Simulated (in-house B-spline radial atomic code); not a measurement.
Orbital energies and mean radii along the 41-electron series, configuration [Kr] 4d5. The effective charge is n√(-2ε), a non-relativistic measure. Computed with a radial B-spline atomic code at the basis-set limit: non-relativistic Hartree-Fock, average of the configuration, point nuclei.

For ions that NIST doesn't list, the configuration is carried over from the isoelectronic series.

This level leaves out relativity, spin-orbit splitting included, which matters for heavy ions.

| ion | Z | energy of 3p (Eh) | mean radius of 3p (bohr) | energy of 4d (Eh) | mean radius of 4d (bohr) | energy of 2s (Eh) | mean radius of 2s (bohr) | effective charge of 3p |
| --- | --- | --- | --- | --- | --- | --- | --- | --- |
| Mt68+ | 109 | -389.97 | 0.13121 | -181.27 | 0.24952 | -1107.36 | 0.057557 | 83.782 |
| Ds69+ | 110 | -399.37 | 0.12985 | -186.12 | 0.24655 | -1130.89 | 0.057012 | 84.786 |
| Rg70+ | 111 | -408.87 | 0.12852 | -191.03 | 0.24366 | -1154.67 | 0.056477 | 85.789 |
| Cn71+ | 112 | -418.49 | 0.12722 | -196 | 0.24083 | -1178.69 | 0.055952 | 86.792 |
| Fl73+ | 114 | -438.06 | 0.12468 | -206.13 | 0.23537 | -1227.5 | 0.054931 | 88.798 |
| Mc74+ | 115 | -448.02 | 0.12345 | -211.29 | 0.23273 | -1252.28 | 0.054434 | 89.801 |
| Lv75+ | 116 | -458.08 | 0.12225 | -216.51 | 0.23015 | -1277.31 | 0.053946 | 90.804 |
| Ts76+ | 117 | -468.25 | 0.12106 | -221.8 | 0.22763 | -1302.58 | 0.053467 | 91.807 |
| Og77+ | 118 | -478.54 | 0.11991 | -227.14 | 0.22517 | -1328.11 | 0.052996 | 92.81 |

Task: How does the screening of 3p change?

Result: Z less the effective charge goes from 25.22 at Z = 109 to 25.19 at Z = 118.

Cost: 9 timed runs behind this took 0.04 to 0.15 s of wall time each (median 0.05 s), on one thread (processor not recorded).
